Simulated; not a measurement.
Reactions of C3H5NO (`NC=CC=O`).

Computed with an electronic-structure code on PBE0-D4/def2-TZVP structures; ΔE is electronic, products minus reactants. CCSD(T)/CBS adds triple-zeta CCSD(T) − MP2 to the extrapolated MP2 energy (def2 sets, frozen cores). This one scheme is used for every species. Double bonds are as drawn, so ΔE can hold a change between cis and trans. DFT in def2-TZVPP. Each species was taken in one conformer, which may not be the lowest.

| reaction | ωB97M-V (eV) | HF/CBS(def2) (eV) | r2SCAN-D4 (eV) | PBE-D4 (eV) | CCSD(T)/CBS(def2) (eV) |
| --- | --- | --- | --- | --- | --- |
| `N/C=C/C=O` + CH₃OH → `CO/C=C/N` + `C=O` | 1.06 | 1.09 | 1.22 | 1.18 | 1.04 |
| `N/C=C/C=O` → `NC1=COC1` | 1.60 | 1.90 | 1.76 | 1.67 | 1.57 |
| `N/C=C/C=O` → `CC1=C(O)N1` | 2.84 | 3.22 | 2.96 | 2.82 | 2.80 |
| `N/C=C/C=O` → `COCC#N` | 0.55 | 0.38 | 0.83 | 0.88 | 0.46 |
| `N/C=C/C=O` → `NC1=C(O)C1` | 2.18 | 2.50 | 2.29 | 2.16 | 2.17 |
| `N/C=C/C=O` + `[CH3][Al]([OH])[OH]` → `[CH3][Al-]1([OH])[O]C=CC=[O+]1` + NH₃ | -1.25 | -1.26 | -1.28 | -1.14 | -1.23 |
| `N/C=C/C=O` → `N=CC1CO1` | 1.26 | 1.40 | 1.41 | 1.39 | 1.23 |
| `N/C=C/C=O` → `CC(O)C#N` | -0.01 | -0.10 | 0.28 | 0.35 | -0.12 |
| `N/C=C/C=O` → `CC(=N)C=O` | 0.24 | 0.25 | 0.41 | 0.41 | 0.18 |
| `N/C=C/C=O` → `C=C(O)C=N` | 0.29 | 0.40 | 0.37 | 0.37 | 0.20 |

Largest T1 diagnostic: 0.017, for `[CH3][Al-]1([OH])[O]C=CC=[O+]1`.

Wall-clock times of runs on species here: PBE0-D4/def2-TZVP vibrational analysis (15 runs), 4 s to 5.5 min each. They ran on 2 to 4 threads of various AMD EPYC, Arm Neoverse and Intel Xeon processors (where recorded), plus one NVIDIA H100 GPU for one of the runs. Some shared hosts and GPUs; development build.
